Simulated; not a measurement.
Reaction (formal exchange of groups at the Si–Cl bond): `Cl[SiH]1CO1` + `CCB(C)O` → `CB(O)[SiH]1CO1` + `CCCl`

Program: an electronic-structure code. Geometries: PBE0-D4/def2-TZVP. ΔE: electronic, gas phase. CCSD(T)/CBS is the MP2 limit (def2-TZVPP, def2-QZVPP) plus CCSD(T) − MP2 in def2-TZVPP, frozen cores. DFT in def2-TZVPP. Each species was taken in one conformer, which may not be the lowest.

CCSD(T)/CBS gives +42.0 kcal/mol.

(1) Another level gave +42.0 kcal/mol. Which?
A. PBE0/def2-TZVPP
B. BLYP-D4/def2-TZVPP
C. HF/def2-TZVPP
D. r2SCANh-D4/def2-TZVPP

Largest T1 diagnostic among the species: 0.015.

Results:

(1) D. r2SCANh-D4 42.0, PBE0 40.0, BLYP-D4 38.1, HF/def2-TZVPP 44.1 kcal/mol.

From PBE to PBE0 (25 % exact exchange), in def2-TZVPP and without D4, ΔE moves by +2.5 kcal/mol. At CCSD(T), def2-SVP lies −1.3 kcal/mol from the extrapolated value and def2-TZVPP −0.3 kcal/mol.

CCSD(T)/CBS has its own doubt, a few kJ/mol and more with outer-core shells, so smaller differences from it don't rank the levels.

Wall-clock times of runs on species here (7 to 14 atoms): BLYP-D4/def2-TZVPP single point (4 runs), 1.6 to 3.2 s each; CCSD(T)/def2-TZVPP single point (4 runs), 26 s to 19 min each. They ran on 2 to 4 threads of Arm Neoverse V1 or Arm Neoverse V2. The hosts were shared, so the times are rough. The program was a development build.
